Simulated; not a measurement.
Species: Sb+. Configuration: [Kr] 4d9 5s2 5p2 6p1 (not the ground configuration). Calculated with a radial shooting solver on a logarithmic mesh with Libxc functionals: scalar-relativistic Kohn-Sham, BLYP, spin-polarised, spherical densities, finite nucleus; open shells are filled with parallel spins first (spin-orbit coupling, left out, can overturn this in heavy ions); Fermi nuclear charge, rms radius 4.6802 fm.

Unscreened Slater integrals over Kohn-Sham orbitals (eV). They are taken over the spin-up orbitals. Empty in this configuration: 6s.

F0(6p,6p): 4.0003
F2(6p,6p): 2.2137
F0(6p,5p): 5.0022
F2(6p,5p): 1.2946
G0(6p,5p): 0.26571
G2(6p,5p): 0.36278
F0(6p,5s): 5.0945
G1(6p,5s): 0.45254
F0(6p,4d): 5.3321
F2(6p,4d): 0.56834
G1(6p,4d): 0.14695
G3(6p,4d): 0.14313
F0(6p,6s): 4.3399
G1(6p,6s): 2.6841
F0(5p,5p): 10.228
F2(5p,5p): 5.5324
F0(5p,5s): 11.027
G1(5p,5s): 7.3044
F0(5p,4d): 12.770
F2(5p,4d): 3.5966
G1(5p,4d): 1.1842
G3(5p,4d): 1.0814
F0(5p,6s): 5.9362
G1(5p,6s): 0.56467
F0(5s,5s): 12.115
F0(5s,4d): 14.758
G2(5s,4d): 1.9473
F0(5s,6s): 6.0666
G0(5s,6s): 0.30630
F0(4d,4d): 24.523
F2(4d,4d): 12.383
F4(4d,4d): 8.1933
F0(4d,6s): 6.4213
G2(4d,6s): 0.22808
F0(6s,6s): 4.8519

Derived for the open shells (J is the average intra-shell exchange parameter used in DFT+U). 4d: Racah B = F2/49 - 5 F4/441 = 0.1598 eV, C = 35 F4/441 = 0.6503 eV, C/B = 4.07, F4/F2 = 0.662, J = (F2 + F4)/14 = 1.470 eV. 5p: J = F2/5 = 1.106 eV. 6p: J = F2/5 = 0.4427 eV.

The run behind this took 0.35 s (wall time) on one thread (processor not recorded).
